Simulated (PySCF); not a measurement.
Numbering as in the mapped SMILES `[CH3:1][N:2]([CH3:3])[B-:4]([N:5]([CH3:6])[CH3:7])([N:8]([CH3:9])[CH3:10])[N:11]([CH3:12])[CH3:13]`; H(Xn) means a hydrogen on atom n.

Geometry: PBE0-D3(BJ)/def2-SVP; GIAO shifts from PySCF, gas phase, non-relativistic, averaged over equivalent atoms.

At PBE0/pcSseg-1 (341 basis functions):
```tsv
atoms	δ (ppm)
C1/C3/C6/C7/C9/C10/C12/C13	44.9
N2/N5/N8/N11	40.0
B4	-2.1
H(C1)/H(C3)/H(C6)/H(C7)/H(C9)/H(C10)/H(C12)/H(C13)	2.50
```

Referencing at the same level of theory: TMS for $^{13}$C (σref 184.41) and $^{1}$H (σref 31.27); $^{15}$N (σref 265.67) vs NH3; $^{11}$B (σref 100.73) vs BF3·OEt2.

Predict the values at B3LYP/pcSseg-1 on the same geometry.

## Answers


```tsv
atoms	δ at B3LYP/pcSseg-1	change
C1/C3/C6/C7/C9/C10/C12/C13	45.9	+1.0
N2/N5/N8/N11	47.0	+7.0
B4	-1.0	+1.1
H(C1)/H(C3)/H(C6)/H(C7)/H(C9)/H(C10)/H(C12)/H(C13)	2.55	+0.05
```

Shifts are taken against calculated references (same method and geometry level): $^{13}$C (σref 179.24) and $^{1}$H (σref 31.38) vs TMS; NH3 for $^{15}$N (σref 263.54); $^{11}$B (σref 97.83) vs BF3·OEt2.

The largest change is at N2/N5/N8/N11 (nitrogen bonded to 2 C, B). Cost: 341 basis functions.

Experimental scales use liquid or dissolved standards, which lie at an offset from isolated NH3 (liquid NH3: subtract about 20 ppm).

Wall-clock times with 37 atoms in the input: B3LYP/pcSseg-1 NMR shielding, 80 s; PBE0/pcSseg-1 NMR shielding, 1.8 min. They ran on 2 threads of Intel Xeon at 2.8 GHz. The times give a sense of scale, and aren't a controlled comparison. The hosts were shared, so the times are rough.
